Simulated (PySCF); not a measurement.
Al(H)(F)2(AsH3) (AlAsF₂H₄), SMILES [AsH3].[AlH]([F])[F] (of its parts, which are bonded in the computed structure), neutral, multiplicity 1.

The structure is a stationary point at B3LYP-D3(BJ)/def2-SVP. The structure was generated by enumeration; whether it is a known compound was not checked.

Two levels are set side by side: PBE/def2-TZVP (PySCF) and HF/def2-TZVP (PySCF). Same geometry, gas phase. Differences are taken from unrounded values.

| quantity | HF |
|---|---|
| orbital gap (eV) | 14.13 |
| highest occupied level (eV) | -11.67 |
| lowest empty level (eV) | 2.46 |
| dipole moment (D) | 4.80 |
| mean polarisability (bohr³) | 49.8 |

**Question.** What does PBE give, and how far is it from HF? (The exact figures need the calculation; the answer reports its results.)

**Answer.** 
| quantity | PBE | PBE minus HF |
|---|---|---|
| orbital gap (eV) | 5.89 | -8.24 |
| highest occupied level (eV) | -7.33 | 4.34 |
| lowest empty level (eV) | -1.44 | -3.91 |
| dipole moment (D) | 4.48 | -0.32 |
| mean polarisability (bohr³) | 57.8 | 7.9 |

Without exact exchange PBE keeps part of each electron's self-repulsion, which lifts occupied levels and narrows the gap. PBE's more diffuse valence density responds more strongly to a field. Differences between two approximate levels are no errors against the true value.

Rough cost on one machine, each run with all the roots and properties that it gave: HF against PBE about 1/2.
